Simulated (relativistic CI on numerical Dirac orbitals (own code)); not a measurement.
**Hyperfine structure of Ac54+, mass number 227**

Computed by Dirac-Coulomb-Breit CI, separate exchange-only KLI orbitals for each configuration, model QED (radiative potential, 1s self-energy scaled to tabulated hydrogen-like ionisation energies), unscaled Slater integrals (own radial code, finite nucleus).

Configurations in the expansion (outside the closed core [Ar] 3d10): 4s2.4p5, 4s.4p6, 4s2.4p4.4d, 4s2.4p4.4f, 4s.4p5.4d, 4s.4p5.4f, 4s2.4p3.4d.4f, 4p6.4d, 4s.4p4.4d2, 4p6.4f, 4s.4p4.4f2, 4p5.4d2, 4p4.4d3, 4p4.4d2.4f. Double excitations out of closed p, d and f shells are left out; levels of such configurations are missing from the list, as are those of other unlisted configurations, and high levels can miss mixing partners.

Nuclear spin I = 3/2, μ = 1.1 μN, Q = 1.74 b (tables of Stone and Pyykkö). The electronic factors are computed for point nuclear moments, without core polarisation or the Bohr-Weisskopf and QED corrections.

| Level | E (cm⁻¹) | A (GHz) | B (GHz) |
| --- | --- | --- | --- |
| 4s2.4p5 2P°_3/2 | 0 | 90.42 | -453 |
| 4s2.4p4.4d 4P_1/2 | 1661809 | 142.9 |  |
| 4s2.4p4.4d 2D_3/2 | 1776386 | 48.22 | 253 |
| 4s2.4p5 2P°_1/2 | 2041242 | 1134 |  |
| 4s2.4p4.4d 4F_9/2 | 2069451 | 49.85 | 117 |
| 4s2.4p4.4d 2P_1/2 | 2105536 | -31.65 |  |
| 4s2.4p4.4d 2D_5/2 | 2209198 | 25.38 | 535 |
| 4s2.4p4.4d 2D_5/2 | 2308869 | 35.79 | -437 |

Levels with J = 0, under 50 % of one LS term, or S terms without an open s electron are left out. Small factors come from cancelling terms and can be off by tens of per cent or more.

At this charge energies of transitions that change n are usually good to better than 1 %, and those within a shell (Δn = 0) to a few per cent.

(1) Give the hyperfine levels of 4s2.4p4.4d 4P_1/2 relative to its centre of gravity.

Results:

(1) With K = F(F + 1) − I(I + 1) − J(J + 1), E = AK/2: F = 1: -178.6, F = 2: 107.2 GHz.

LS names give the leading component of a level, which can be under half, so a name can repeat, a term be missing and a line seem to break the LS rules.

Timing: the run behind this took 1.4 s of wall time on one thread of Arm Neoverse V2. The host was shared with other jobs, which can slow a run.
